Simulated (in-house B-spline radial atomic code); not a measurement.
## Two electrons outside the [Rn] 5f14 core: Hs⁶⁺

Computed with an all-electron radial atomic-structure program (B-spline basis): configuration interaction (CI) of the two valence electrons in the field of the frozen Dirac-Fock core, alone and with many-body perturbation theory for the core (screened one- and two-electron correlation potentials), Breit and QED terms; no-pair Dirac Hamiltonian, finite nucleus. Labels give the configuration (outer n counted up each series) and the leading LS term, or the jj pair where no LS term holds 70 %.

The lowest nd levels tend to come out too strongly bound in this method, by some 0.05 to 0.2 eV for each d electron where measurements exist, which shifts their lines and rates.

Excitation energies (cm⁻¹):

```json
{"level": "6d2 3F2", "purity of the LS term": "0.793", "CI alone": "0", "CI + MBPT + Breit + QED": "0", "Landé g of the LS mixture": "0.74"}
{"level": "6d2 3P0", "purity of the LS term": "0.811", "CI alone": "16044", "CI + MBPT + Breit + QED": "16307", "Landé g of the LS mixture": "-"}
{"level": "6d2 3F3", "purity of the LS term": "0.997", "CI alone": "?", "CI + MBPT + Breit + QED": "?", "Landé g of the LS mixture": "?"}
{"level": "6d2 (3/2,5/2)2", "purity of the LS term": "0.427 (3P)", "CI alone": "25703", "CI + MBPT + Breit + QED": "28139", "Landé g of the LS mixture": "1.16"}
{"level": "6d2 (3/2,5/2)4", "purity of the LS term": "0.522 (3F)", "CI alone": "27615", "CI + MBPT + Breit + QED": "30333", "Landé g of the LS mixture": "1.13"}
{"level": "6d2 3P1", "purity of the LS term": "0.997", "CI alone": "29588", "CI + MBPT + Breit + QED": "31586", "Landé g of the LS mixture": "1.50"}
{"level": "6d2 (5/2,5/2)4", "purity of the LS term": "0.522 (1G)", "CI alone": "44292", "CI + MBPT + Breit + QED": "48616", "Landé g of the LS mixture": "1.12"}
{"level": "6d2 (5/2,5/2)2", "purity of the LS term": "0.543 (3P)", "CI alone": "46655", "CI + MBPT + Breit + QED": "51499", "Landé g of the LS mixture": "1.26"}
{"level": "6d7s 3D1", "purity of the LS term": "1.0", "CI alone": "60055", "CI + MBPT + Breit + QED": "65416", "Landé g of the LS mixture": "0.50"}
{"level": "6d7s 3D2", "purity of the LS term": "0.802", "CI alone": "63752", "CI + MBPT + Breit + QED": "69516", "Landé g of the LS mixture": "1.14"}
{"level": "6d2 1S0", "purity of the LS term": "0.811", "CI alone": "65351", "CI + MBPT + Breit + QED": "71809", "Landé g of the LS mixture": "-"}
{"level": "6d7s 3D3", "purity of the LS term": "1.0", "CI alone": "80779", "CI + MBPT + Breit + QED": "88645", "Landé g of the LS mixture": "1.33"}
{"level": "6d7s 1D2", "purity of the LS term": "0.812", "CI alone": "90560", "CI + MBPT + Breit + QED": "98664", "Landé g of the LS mixture": "1.03"}
{"level": "7s2 1S0", "purity of the LS term": "0.997", "CI alone": "131972", "CI + MBPT + Breit + QED": "142623", "Landé g of the LS mixture": "-"}
{"level": "6d7p 3F°2", "purity of the LS term": "0.726", "CI alone": "136663", "CI + MBPT + Breit + QED": "145537", "Landé g of the LS mixture": "0.77"}
{"level": "6d7p (3/2,1/2)°1", "purity of the LS term": "0.567 (3D)", "CI alone": "?", "CI + MBPT + Breit + QED": "?", "Landé g of the LS mixture": "?"}
{"level": "6d7p (5/2,1/2)°2", "purity of the LS term": "0.406 (3P)", "CI alone": "163103", "CI + MBPT + Breit + QED": "172713", "Landé g of the LS mixture": "1.26"}
{"level": "6d7p (5/2,1/2)°3", "purity of the LS term": "0.511 (3F)", "CI alone": "163883", "CI + MBPT + Breit + QED": "174238", "Landé g of the LS mixture": "1.12"}
{"level": "6d7p (3/2,3/2)°2", "purity of the LS term": "0.478 (3D)", "CI alone": "194102", "CI + MBPT + Breit + QED": "205205", "Landé g of the LS mixture": "1.04"}
{"level": "6d7p (3/2,3/2)°1", "purity of the LS term": "0.496 (3P)", "CI alone": "194755", "CI + MBPT + Breit + QED": "207782", "Landé g of the LS mixture": "1.07"}
{"level": "7s7p 3P°0", "purity of the LS term": "1.0", "CI alone": "192186", "CI + MBPT + Breit + QED": "208422", "Landé g of the LS mixture": "-"}
{"level": "6d7p (3/2,3/2)°3", "purity of the LS term": "0.483 (3F)", "CI alone": "197928", "CI + MBPT + Breit + QED": "209288", "Landé g of the LS mixture": "1.09"}
{"level": "6d7p 3P°0", "purity of the LS term": "1.0", "CI alone": "204944", "CI + MBPT + Breit + QED": "214575", "Landé g of the LS mixture": "-"}
{"level": "7s7p 3P°1", "purity of the LS term": "0.823", "CI alone": "208468", "CI + MBPT + Breit + QED": "218825", "Landé g of the LS mixture": "1.40"}
{"level": "6d7p 3F°4", "purity of the LS term": "1.0", "CI alone": "216815", "CI + MBPT + Breit + QED": "230905", "Landé g of the LS mixture": "1.25"}
{"level": "6d7p (5/2,3/2)°2", "purity of the LS term": "0.511 (3P)", "CI alone": "217975", "CI + MBPT + Breit + QED": "231321", "Landé g of the LS mixture": "1.26"}
{"level": "6d7p (5/2,3/2)°3", "purity of the LS term": "0.599 (3D)", "CI alone": "218599", "CI + MBPT + Breit + QED": "231728", "Landé g of the LS mixture": "1.20"}
{"level": "6d7p (5/2,3/2)°1", "purity of the LS term": "0.592 (1P)", "CI alone": "223889", "CI + MBPT + Breit + QED": "238497", "Landé g of the LS mixture": "1.13"}
{"level": "7s7p 3P°2", "purity of the LS term": "0.999", "CI alone": "257028", "CI + MBPT + Breit + QED": "273986", "Landé g of the LS mixture": "1.50"}
```

(1) Where does 6d2 3F3 lie?

(2) Where does 6d7p (3/2,1/2)°1 lie?

(3) What is the first ionisation energy?

Some electric-dipole lines (reduced elements in atomic units, length form; vacuum wavelengths from the computed energies):

```csv
upper,lower,D bare (size),D with core polarisation (size),λ (nm),A (s⁻¹)
6d7p 3F°2,6d2 3F2,1.78,1.48,68.711,2.8e+09
"6d7p (5/2,1/2)°2",6d2 3F2,0.176,0.149,57.9,4.6e+07
"6d7p (5/2,1/2)°3",6d2 3F2,0.326,0.265,57.393,1.1e+08
"6d7p (3/2,3/2)°2",6d2 3F2,0.38,0.341,48.732,4.1e+08
"6d7p (3/2,3/2)°1",6d2 3F2,0.535,0.485,48.127,1.4e+09
"6d7p (3/2,3/2)°1",6d2 3P0,0.417,0.363,52.226,6.3e+08
"6d7p (3/2,3/2)°3",6d2 3F2,0.207,0.197,47.781,1e+08
7s7p 3P°1,6d2 3F2,0.161,0.146,45.699,1.5e+08
7s7p 3P°1,6d2 3P0,0.115,0.118,49.378,7.8e+07
"6d7p (5/2,3/2)°2",6d2 3F2,0.0176,0.0196,43.23,1.9e+06
```

Weak lines are less accurate than strong ones.

## Answers

(1) 18258 cm⁻¹ in CI alone and 20566 cm⁻¹ with all corrections; g = 1.08.

(2) 143974 cm⁻¹ in CI alone and 151656 cm⁻¹ with all corrections; g = 0.79.

(3) 78.728 eV to the 6d3/2 state of the next ion (76.518 eV from CI alone). NIST lists 78.1 ± 0.5 eV (semi-empirical).

Run time: the calculation behind this took 88 s of wall time on one thread (processor not recorded).
